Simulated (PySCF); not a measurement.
Isomers of C5H10OSi, from PySCF 2.14.0, PBE0-D3(BJ)/def2-SVP geometry optimisation, gas phase. One conformer each, no zero-point energy, no frequencies.

Question: Which is lowest in electronic energy at this level?
A. `[CH3:1]/[CH:2]=[CH:3]\[CH:4]=[CH:5]/[O:6][SiH3:7]` with C2–C3–C4–C5 180°, C4–C5–O6–Si7 -168°: A = 10171, B = 709.0, C = 672.1 MHz, dipole 1.10 D
B. `[CH2:1]=[CH:2][C@@H:3]1[CH2:4][O:5][SiH2:6][CH2:7]1` with C1–C2–C3–C4 -117°, C2–C3–C4–O5 -166°, C3–C4–O5–Si6 26°, C4–O5–Si6–C7 -3°, O5–Si6–C7–C3 -20°: A = 5282, B = 1322, C = 1141 MHz, dipole 1.64 D
C. `[CH2:1]=[CH:2]/[CH:3]=[CH:4]/[O:5][SiH2:6][CH3:7]` with C1–C2–C3–C4 180°, C3–C4–O5–Si6 180°, C4–O5–Si6–C7 180°: A = 11638, B = 675.7, C = 646.1 MHz, dipole 2.01 D
D. `[CH2:1]=[C:2]([O:3][CH3:4])[C@@H:5]1[CH2:6][SiH2:7]1` with C1–C2–O3–C4 0°, C1–C2–C5–C6 -143°: A = 3913, B = 1429, C = 1241 MHz, dipole 0.72 D
E. `[SiH3:1][O:2]/[CH:3]=[CH:4]\[CH:5]1[CH2:6][CH2:7]1` with Si1–O2–C3–C4 161°, C3–C4–C5–C6 -146°: A = 7415, B = 819.2, C = 792.8 MHz, dipole 0.71 D

Answer: B. That is `C=C[C@@H]1CO[SiH2]C1`, 8.4 kcal/mol below the next.

```csv
SMILES,mapped SMILES,E (Eh),relative (kcal/mol),relative (kJ/mol),dipole (D)
C=C[C@@H]1CO[SiH2]C1,[CH2:1]=[CH:2][C@@H:3]1[CH2:4][O:5][SiH2:6][CH2:7]1,-560.55479,0.0,0.0,1.64
C=C/C=C/O[SiH2]C,[CH2:1]=[CH:2]/[CH:3]=[CH:4]/[O:5][SiH2:6][CH3:7],-560.54141,8.4,35.1,2.01
C/C=C\C=C/O[SiH3],[CH3:1]/[CH:2]=[CH:3]\[CH:4]=[CH:5]/[O:6][SiH3:7],-560.52847,16.5,69.1,1.10
[SiH3]O/C=C\C1CC1,[SiH3:1][O:2]/[CH:3]=[CH:4]\[CH:5]1[CH2:6][CH2:7]1,-560.51762,23.3,97.6,0.71
C=C(OC)[C@@H]1C[SiH2]1,[CH2:1]=[C:2]([O:3][CH3:4])[C@@H:5]1[CH2:6][SiH2:7]1,-560.47804,48.2,201.5,0.72
```

As drawn, the lowest has an Si–O bond, which the highest lacks; the highest has a three-membered ring, which the lowest lacks.

Time and hardware: 5 timed runs behind this (PBE0-D3(BJ)/def2-SVP geometry optimisation; inputs of 17 atoms) needed 73 s to 2.6 min of wall time each (median 96 s), on one thread of Arm Neoverse V1 or Arm Neoverse V2 (where recorded). Some hosts were shared with other jobs.
